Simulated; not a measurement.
Input (r2SCAN/def2-TZVPD):

Input:
```yaml
crystal:
  periodic: [false, false, false]
  atoms:
    - {symbol: C, position_ang: [-1.88863079, -1.24266507, -0.06809613]}
    - {symbol: C, position_ang: [-1.02916366, -0.40157587, 0.79898134]}
    - {symbol: C, position_ang: [-0.00399015, 0.51536515, 0.05542972]}
    - {symbol: C, position_ang: [0.82103972, 1.26021842, 1.10958576]}
    - {symbol: C, position_ang: [-0.76129125, 1.53854410, -0.79757782]}
    - {symbol: C, position_ang: [0.90957554, -0.30949074, -0.87321768]}
    - {symbol: C, position_ang: [1.71769136, -1.42549641, -0.21576130]}
    - {symbol: H, position_ang: [-2.80978173, -0.86091016, -0.48576049]}
    - {symbol: H, position_ang: [-1.57606039, -2.23091056, -0.37632540]}
    - {symbol: H, position_ang: [-1.65226655, 0.25660106, 1.41339952]}
    - {symbol: H, position_ang: [-0.46836077, -1.03573987, 1.49087177]}
    - {symbol: H, position_ang: [0.17819920, 1.89171037, 1.72690827]}
    - {symbol: H, position_ang: [1.56591854, 1.90401000, 0.63563456]}
    - {symbol: H, position_ang: [1.34485116, 0.57308207, 1.77559951]}
    - {symbol: H, position_ang: [-0.06433987, 2.21422114, -1.29868561]}
    - {symbol: H, position_ang: [-1.36098876, 1.04649423, -1.56513075]}
    - {symbol: H, position_ang: [-1.43017924, 2.14438681, -0.18167475]}
    - {symbol: H, position_ang: [0.29046967, -0.73964910, -1.66545307]}
    - {symbol: H, position_ang: [1.59647546, 0.38486962, -1.36778175]}
    - {symbol: H, position_ang: [2.38092963, -1.04583585, 0.56296915]}
    - {symbol: H, position_ang: [1.07324290, -2.18159995, 0.23589180]}
    - {symbol: H, position_ang: [2.34050611, -1.93012710, -0.95652584]}
basis:
  gaussian:
    orbitals: def2-TZVPD
hamiltonian:
  xc: {name: r2SCAN}
magnetization: {spin_polarized: true, initial_magnetization: 1}
output: {forces: true}
```

Output:

```
Functional definition: r2SCAN
integrals: 0.52 GiB planned
1983 factors; their error is unknown
0.66 GiB of the device are held for the grids
3.06 GiB of device memory are held for the factors and their scratch space
mean field: 4.26 GiB planned
mean field evaluation 1: about -7478.7024 eV, gradient 6.8e1 eV
mean field evaluation 2: about -7447.7236 eV, gradient 1.0e2 eV
mean field evaluation 4: about -7500.4912 eV, gradient 7.6e0 eV
mean field evaluation 8: about -7500.7617 eV, gradient 2.3e-1 eV
mean field evaluation 16: about -7500.6620 eV, gradient 7.2e-4 eV
mean field -7500.66202057 eV, -275.6442451245 hartree, gradient 3.9e-5 eV, S^2 0.756963; 0 other end points of the search recorded, 0 dependent functions left out
the calculation of the forces begins
reference -7500.66204277 eV, -275.6442459404 hartree; 29, 28 occupied and 365, 366 virtual orbitals, 1983 factors
Total energy: -7500.66204277 eV, -275.6442459404 hartree
Atom 0 at    -1.888631    -1.242665    -0.068096 Å, force     0.054342     0.054001     0.024087 eV/Å
Atom 1 at    -1.029164    -0.401576     0.798981 Å, force     0.022865     0.014806    -0.106823 eV/Å
Atom 2 at    -0.003990     0.515365     0.055430 Å, force    -0.001397     0.005063     0.012600 eV/Å
Atom 3 at     0.821040     1.260218     1.109586 Å, force    -0.053130    -0.053269    -0.072007 eV/Å
Atom 4 at    -0.761291     1.538544    -0.797578 Å, force     0.049170    -0.068857     0.058148 eV/Å
Atom 5 at     0.909576    -0.309491    -0.873218 Å, force     0.003154    -0.034703     0.121396 eV/Å
Atom 6 at     1.717691    -1.425496    -0.215761 Å, force    -0.055251     0.076506    -0.026065 eV/Å
Atom 7 at    -2.809782    -0.860910    -0.485760 Å, force    -0.063881     0.029161    -0.026200 eV/Å
Atom 8 at    -1.576060    -2.230911    -0.376325 Å, force     0.025617    -0.071480    -0.019851 eV/Å
Atom 9 at    -1.652267     0.256601     1.413400 Å, force    -0.031536     0.056369     0.041655 eV/Å
Atom 10 at    -0.468361    -1.035740     1.490872 Å, force     0.056137    -0.039697     0.056159 eV/Å
Atom 11 at     0.178199     1.891710     1.726908 Å, force    -0.041658     0.029469     0.026040 eV/Å
Atom 12 at     1.565919     1.904010     0.635635 Å, force     0.035389     0.032894    -0.034832 eV/Å
Atom 13 at     1.344851     0.573082     1.775600 Å, force     0.022895    -0.045490     0.037887 eV/Å
Atom 14 at    -0.064340     2.214221    -1.298686 Å, force     0.043607     0.029511    -0.021781 eV/Å
Atom 15 at    -1.360989     1.046494    -1.565131 Å, force    -0.031014    -0.039753    -0.044184 eV/Å
Atom 16 at    -1.430179     2.144387    -0.181675 Å, force    -0.030579     0.028422     0.040885 eV/Å
Atom 17 at     0.290470    -0.739649    -1.665453 Å, force    -0.062980    -0.028375    -0.062102 eV/Å
Atom 18 at     1.596475     0.384870    -1.367782 Å, force     0.041659     0.060526    -0.030975 eV/Å
Atom 19 at     2.380930    -1.045836     0.562969 Å, force     0.033292     0.019913     0.032888 eV/Å
Atom 20 at     1.073243    -2.181600     0.235892 Å, force    -0.037829    -0.038504     0.018116 eV/Å
Atom 21 at     2.340506    -1.930127    -0.956526 Å, force     0.021127    -0.016511    -0.025041 eV/Å
Dipole moment:     0.051892     0.033687    -0.007896 e Å
```

It need not be the lowest isomer of its formula.
